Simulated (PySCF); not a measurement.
CH9NOSi2.
Numbering: `[CH3:1][N:2]([SiH3:3])[SiH2:4][OH:5]` (hydrogens: H6, H7, H8 on C1; H9, H10, H11 on Si3; H12, H13 on Si4; H14 on O5)

Computed with PBE0-D3(BJ)/def2-SVP geometry optimisation, gas phase in PySCF.

(1) List the bond lengths, angles and torsions at this level.

Answers

(1) 
```
                    bond  length (Å)   order
                   C1–N2       1.457  single
                  N2–Si3       1.749  single
                  N2–Si4       1.739  single
                  Si4–O5       1.666  single
     C1–H6, C1–H7, C1–H8       1.104  single
Si3–H9, Si3–H10, Si3–H11       1.495  single
                 Si4–H12       1.483  single
                 Si4–H13       1.496  single
                  O5–H14       0.961  single
```

Bonds in one row agree within 0.01 Å and their mean is given. Orders are formal, as drawn. A selection of angles:
```
      angle  degrees
   N2–C1–H6    111.4
   N2–C1–H7    112.7
   H6–C1–H7    107.3
  C1–N2–Si3    116.5
  C1–N2–Si4    120.5
 Si3–N2–Si4    122.6
  N2–Si3–H9    110.2
 N2–Si3–H10    111.6
 N2–Si3–H11    108.2
 H9–Si3–H10    107.2
 H9–Si3–H11    110.2
  N2–Si4–O5    115.3
 N2–Si4–H12    109.4
 N2–Si4–H13    105.4
 O5–Si4–H12    103.8
 O5–Si4–H13    110.1
H12–Si4–H13    113.1
 Si4–O5–H14    116.9
```

Torsions: C1–N2–Si4–O5 -93° (anticlinal); H14–O5–Si4–N2 67° (synclinal). The mirror-image conformer, all signs reversed, is as good.

Of the pairs four or more bonds apart, H8···H13 is among the closest relative to their van der Waals radii: 2.41 Å, 100 % of the sum of Bondi's values. Si4 (oxygen-bound silicon) is distorted tetrahedral (angles from 103.8° to 115.3°). Si3 (SiH3 silicon) is tetrahedral (angles from 107.2° to 111.6°). N2 (nitrogen bridging silicon atoms) is planar (angles 122.6°, 120.5° and 116.5°, sum 359.6°, 0.06 Å off the plane of its three neighbours).

Point group: C1 (no symmetry element, even within 0.4 Å). Stationary, but not proved a minimum. The numbers are those of one conformer (C1–N2–Si4–O5 -93°, N2–Si4–O5–H 67°).

The PBE0-D3(BJ)/def2-SVP geometry optimisation behind this (14 atoms in its input) took 2.1 min of wall time on one thread of Arm Neoverse V1, with a peak memory of 0.49 GiB. The host was shared, so the time is rough.
